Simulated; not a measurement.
The gradient vanishes at this geometry of Ge3H6 (point group C2v).

```xyz
9

Ge     0.0931     0.5101    -1.7557
Ge    -1.7619     0.2363    -0.1019
Ge     1.7695    -0.1951    -0.0399
H     -3.1408     0.5760    -0.7029
H     -1.5503     1.1549     1.1210
H     -1.8277    -1.2164     0.4171
H      3.2095    -0.1998    -0.5914
H      1.7429     0.7527     1.1788
H      1.4657    -1.6188     0.4750
```
Charge 0, spin multiplicity 1.

Task: Minimum or saddle, according to PBE0/def2-TZVP, restricted as run?

Result: Saddle of order 2, 85i, 46i cm⁻¹. Modes (cm⁻¹): 85i, 46i, 76, 235, 238, 302, 358, 410, 480, 758, 794, 863 (the lowest ones). The lowest imaginary mode moves mainly H5, H8, H9, H6, H7. Stepping along it and relaxing lowers the energy by 0.42 kcal/mol: the bonds are kept (that point against this one: another conformation, Ge–Ge–Ge–H torsions 31/87/157° against 60/180°), and the point group is then C2 (minimum). Another start of this set ends 10.7 kcal/mol lower than the final point ([GeH2]1[GeH2][GeH2]1; D3h).
